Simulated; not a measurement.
Ionisation ladder of plutonium, from Pu LXXXIX to Pu XCIV. Each ion is in the ground configuration listed by NIST, and IE = E(next ion) - E(this ion), with E = 0 for the bare nucleus. Method: scalar-relativistic Kohn-Sham, PBE, spin-polarised, spherical densities, finite nucleus; open shells are filled with parallel spins first (spin-orbit coupling, left out, can overturn this in heavy ions); Fermi nuclear charge, rms radius 5.8948 fm; computed with a radial shooting solver on a logarithmic mesh with Libxc functionals.

species    configuration  E (hartree)  IE, Delta-SCF (eV)  <r> HOMO (bohr)  IE, NIST (eV)    kind  error (eV)
Pu LXXXIX   [He] 2s2 2p2  -14860.4761               29531           0.0500          32800  theory     -3268.9
Pu XC       [He] 2s2 2p1  -13775.2289               29975           0.0498          33400  theory     -3424.6
Pu XCI          [He] 2s2  -12673.6514               34262           0.0536          34100  theory      +162.3
Pu XCII         [He] 2s1  -11414.5370               34731           0.0535          34626  theory      +105.3
Pu XCIII            [He]  -10138.1931              136941           0.0132         136305  theory      +635.6
Pu XCIV              1s1   -5105.7164              138934           0.0131         138640  theory      +293.4

Reference values: NIST Atomic Spectra Database (exp. = measured, semi-emp. = semi-empirical, theory = theoretical value adopted there). Errors are taken from the NIST values before rounding. The ionisation energy per charge of the ion left behind rises most, in proportion, at Pu XCIII ([He]), from 377.51 to 1472.5 eV. Open shells are spherical and high-spin; term and fine-structure splittings are not resolved. Spin-orbit splitting is averaged out at the scalar-relativistic level.

Cost: 6 timed runs behind this took 0.03 to 0.06 s of wall time each (median 0.06 s), on one thread (processor not recorded).
